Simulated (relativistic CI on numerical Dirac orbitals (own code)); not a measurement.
# What each ingredient does to the levels of Es95+

Base calculation: Dirac-Coulomb-Breit CI, KLI orbitals optimised for each configuration, model QED, unscaled Slater integrals.

CI space (outside the closed core 1s2): 2s2, 2s.2p, 2p2, 2p.3s, 2p.3p, 2s.3s, 2s.3p, 2s.3d, 2s.4s, 2s.4p, 2s.4d, 2s.4f, 2s.5s, 2s.5p, 3s2, 2s.5d, 2s.5f, 2s.5g, 3s.3p, 3p2. Levels of other configurations are missing.

Variants: (1) configuration mixing switched off. Shifts of the energy above 2s2 1S_0, in eV, for the lowest level and the first level of each name with at least 55 % of one term (blank where a level changes its place among those of its configuration and J or its character, or is not in the variant):

```tsv
Level	Base	Δ(1)
2s2 1S_0	0.0	0.0
2s.2p 3P°_0	298.5	-12.5
2s.2p 3P°_1	339.8	-12.5
2p2 3P_0	813.3	-22.9
2s.2p 3P°_2	6252.5	-13.2
2s.2p 1P°_1	6390.0	-13.0
2p2 3P_1	6694.4	-13.0
2p2 1D_2	6708.7	-12.7
2p2 3P_2	12678.9	-13.0
2p2 1S_0	12781.8	-14.6
2s.3s 3S_1	22428.5	-12.5
2s.3s 1S_0	22489.2	-8.9
2s.3p 3P°_1	22556.7	-11.3
2s.3p 3P°_0	22561.4	-13.5
2p.3s 3P°_0	22784.4	-13.4
2p.3s 3P°_1	22787.6	-14.7
2p.3p 3D_1	22855.7	-13.1
2p.3p 3P_0	22954.3	-17.9
2s.3p 3P°_2	24328.6	-13.3
2s.3p 1P°_1	24339.6	-13.6
2s.3d 3D_1	24372.6	-13.5
2s.3d 3D_2	24376.6	-12.8
```

At this charge energies of transitions that change n are usually good to better than 1 %, and those within a shell (Δn = 0) to a few per cent.

Ionisation energy from the two ground configurations alone: base 38928.4 eV. The NIST ASD value (theoretical) is 38900 eV.

LS names give the leading component of a level, which can be under half, so a name can repeat, a term be missing and a line seem to break the LS rules.

Timing: of two timed runs behind this, the shorter took 3.4 s of wall time and the longer 3.5 s, on one thread (processor not recorded).
